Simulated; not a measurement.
Isolated molecules relaxed with PBE0-D4/def2-TZVP; ΔE leaves out vibrations. CCSD(T)/CBS is the MP2 limit (def2-TZVPP, def2-QZVPP) plus CCSD(T) − MP2 in def2-TZVPP, frozen cores. DFT in def2-TZVPP. For Se outer-core shells are correlated without core-valence functions, which leaves a few kJ/mol of doubt a bond. Scalar relativity is left out up to krypton. One conformer a species, not always the lowest.

`CSBO[SiH3]` + `ClB[SeH]` → `C[Se]BCl` + `[SiH3]OBS`  (substitution at a C–S bond)

```
             level  ΔE (kcal/mol)  difference from CCSD(T)/CBS
         revPBE-D4           -1.3                          0.4
         r2SCAN-D4           -1.3                          0.4
        r2SCAN0-D4           -1.2                          0.5
      CAM-B3LYP-D4           -1.4                          0.3
           ωB97M-V           -1.3                          0.4
          PBE-QIDH           -1.7                          0.0
              PBE0           -1.4                          0.3
         CAM-B3LYP           -1.4                          0.3
  CCSD(T)/def2-SVP           -0.4                          1.3
SCS-MP2/def2-QZVPP           -2.0                         -0.3
       CCSD(T)/CBS           -1.7                            0
```

Largest T1 diagnostic among the species: 0.013.

Leaving LDA and LC-ωPBE aside and taking each functional with its dispersion term where it has one, the values, not all of them listed here, spread over 0.7 kcal/mol, from B2PLYP to ωB97X-V. At CCSD(T), def2-SVP lies +1.3 kcal/mol from the extrapolated value and def2-TZVPP −0.5 kcal/mol.

CCSD(T)/CBS has its own doubt, a few kJ/mol and more with outer-core shells, so smaller differences from it don't rank the levels.

Wall times of runs on species here (5 to 12 atoms): revPBE-D4/def2-TZVPP single point (4 runs), 1.6 to 2.8 s each; PBE0-D4/def2-TZVPP single point (4 runs), 2.4 to 3.9 s each; B3LYP-D4/def2-TZVPP single point (4 runs), 3.5 to 6.5 s each; wB97X-V/def2-TZVPP single point (4 runs), 6 to 13 s each; MP2/def2-QZVPP single point (4 runs), 14 to 25 s each; PBE0-D4/def2-TZVP vibrational analysis (4 runs), 90 s to 2.8 min each. They ran on 2 to 4 threads of Arm Neoverse V1 (where recorded). Some hosts were shared with other jobs. The program was a development build.
